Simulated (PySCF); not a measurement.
Match the calculated data to a structure.

All candidates are C5H10F2OSi.

- 1H NMR: chemical shifts (computed TMS as zero) by class: 5.72 (1 H), 4.32 (1 H), 4.19 (1 H), 4.13 (1 H), 3.33 (1 H), 3.10 (1 H), 1.13 (1 H), 1.07 (1 H), 0.69 (1 H), 0.47 (1 H) ppm [GIAO B97-2/pcSseg-1]
- Triplet: lowest triplet excitation (Tamm–Dancoff): 7.08 eV [TDA PBE0/def2-SVPD]
- Rotational structure: rotational constants A, B, C: 2.464, 0.878, 0.751 GHz [PBE0-D3(BJ)/def2-SVP]
- 13C NMR: chemical shifts (computed TMS as zero) by class: 116.6 (1 C), 77.7 (1 C), 69.3 (1 C), 9.7 (1 C), 3.9 (1 C) ppm [GIAO B97-2/pcSseg-1]
- Dipole: 2.47 D [PBE0/def2-SVPD]
- UV, first state: lowest singlet excitation: 7.25 eV (171 nm, f = 0.011) [TDDFT PBE0/def2-SVPD]
- UV, strongest line: among the 10 lowest singlet transitions: S10 at 8.32 eV (149 nm, f = 0.055) [TDDFT PBE0/def2-SVPD]
- Valence photoelectron: vertical ionisation energy: 9.79 eV [ΔSCF PBE0/def2-SVPD]
- NMR, other nuclei: isotropic shieldings of nuclei other than C and H, by class: 273 (1 O), 324 (1 F), 331 (1 F), 401 (1 Si) ppm [GIAO B97-2/pcSseg-1]
- Polarisability: 89.8 au [PBE0/def2-SVPD]

Gas-phase values; electronic properties from PySCF, density fitting. Levels stand in brackets. The structure is a single PBE0-D3(BJ)/def2-SVP conformer in the gas phase; no vibrational or solvent corrections. NMR values are class means; diastereotopic atoms form classes of their own.

Question: Which candidate is it?
A. `COC1(C(F)F)C[SiH2]C1`
B. `FC(F)C[Si@@H]1CCCO1`
C. `FC(F)[C@H]1C[SiH2]CCO1`
D. `C[C@@H]1C[SiH2][C@@H](F)[C@H](F)O1`
E. `FC(F)[C@@H]1COCC[SiH2]1`

Answer: C. It is `FC(F)[C@H]1C[SiH2]CCO1`. Numbering: `[F:1][CH:2]([F:3])[C@H:4]1[CH2:5][SiH2:6][CH2:7][CH2:8][O:9]1`. Its formula, C5H10F2OSi, gives 1 degree of unsaturation: 1 ring and 0 π bonds in the structure found. 5 carbons fall into 5 classes; from least to most shielded: CHF2 carbon [C2] (116.6 ppm), ring sp3 carbon bound to oxygen [C4] (77.7 ppm), ring sp3 carbon bound to oxygen [C8] (69.3 ppm), ring sp3 carbon bound to silicon [C7] (9.7 ppm), ring sp3 carbon bound to silicon [C5] (3.9 ppm). Hydrogen classes from least to most shielded: 1 H on a CHF2 carbon, C2 (5.72 ppm), 1 H on an sp3 carbon bound to oxygen, C8 (4.32 ppm), 1 H on an SiH2 silicon, Si6 (4.19 ppm), 1 H on an SiH2 silicon, Si6 (4.13 ppm), 1 H on an sp3 carbon bound to oxygen, C8 (3.33 ppm), 1 H on an sp3 carbon bound to oxygen, C4 (3.10 ppm), 1 H on an sp3 carbon bound to silicon, C5 (1.13 ppm), 1 H on an sp3 carbon bound to silicon, C7 (1.07 ppm), 1 H on an sp3 carbon bound to silicon, C5 (0.69 ppm), 1 H on an sp3 carbon bound to silicon, C7 (0.47 ppm). The other shieldings belong to: 273 ppm, cyclic ether oxygen [O9]; 324 ppm, fluorine of a CF2 group [F1]; 331 ppm, fluorine of a CF2 group [F3]; 401 ppm, SiH2 silicon [Si6]. The first electron is taken from the HOMO, whose largest Löwdin shares are 0.50 on the cyclic ether oxygen, 0.09 on an sp3 carbon bound to silicon, 0.09 on an sp3 carbon bound to oxygen and 0.08 on an sp3 carbon bound to silicon. The optimised geometry has point group C1 and is an asymmetric top.

The others, at the same levels:
- `FC(F)C[Si@@H]1CCCO1` fails: its computed lowest singlet excitation is 7.08 eV (175 nm, f = 0.005) (against 7.25 eV), lowest triplet excitation (Tamm–Dancoff) is 6.79 eV (against 7.08 eV) and strongest line among the 10 lowest singlet transitions is S4 at 7.85 eV (158 nm, f = 0.035) (against S10 at 8.32 eV).
- `COC1(C(F)F)C[SiH2]C1` fails: its computed lowest singlet excitation is 6.73 eV (184 nm, f = 0.005) (against 7.25 eV), vertical ionisation energy is 9.42 eV (against 9.79 eV) and lowest triplet excitation (Tamm–Dancoff) is 6.54 eV (against 7.08 eV).
- `C[C@@H]1C[SiH2][C@@H](F)[C@H](F)O1` fails: its computed vertical ionisation energy is 9.99 eV (against 9.79 eV), strongest line among the 10 lowest singlet transitions is S6 at 8.00 eV (155 nm, f = 0.022) (against S10 at 8.32 eV) and rotational constant A is 1.739 GHz (against 2.464 GHz).
- `FC(F)[C@@H]1COCC[SiH2]1` fails: its computed lowest singlet excitation is 7.00 eV (177 nm, f = 0.005) (against 7.25 eV), vertical ionisation energy is 9.61 eV (against 9.79 eV) and lowest triplet excitation (Tamm–Dancoff) is 6.86 eV (against 7.08 eV).

Each candidate is one conformer, not necessarily the lowest. The conformers computed, where there is a choice (atom-mapped SMILES and torsion angles):
- `[CH3:1][O:2][C:3]1([CH:4]([F:5])[F:6])[CH2:7][SiH2:8][CH2:9]1`: C1–O2–C3–C4 73°, O2–C3–C4–F5 -72°

The conformers of `FC(F)[C@H]1C[SiH2]CCO1`, `FC(F)C[Si@@H]1CCCO1`, `C[C@@H]1C[SiH2][C@@H](F)[C@H](F)O1` and `FC(F)[C@@H]1COCC[SiH2]1` aren't listed.

Wall time of the runs with 19 atoms in the input: B97-2/pcSseg-1 NMR shielding, 71 s; PBE0-D3(BJ)/def2-SVP geometry optimisation (2 runs), 2.5 to 4.4 min each; TDDFT PBE0/def2-SVPD (5 runs), 5.4 to 20 min each. They ran on one thread of various Arm Neoverse and Intel Xeon processors. The times give a sense of scale, and aren't a controlled comparison. The hosts were shared with other jobs.
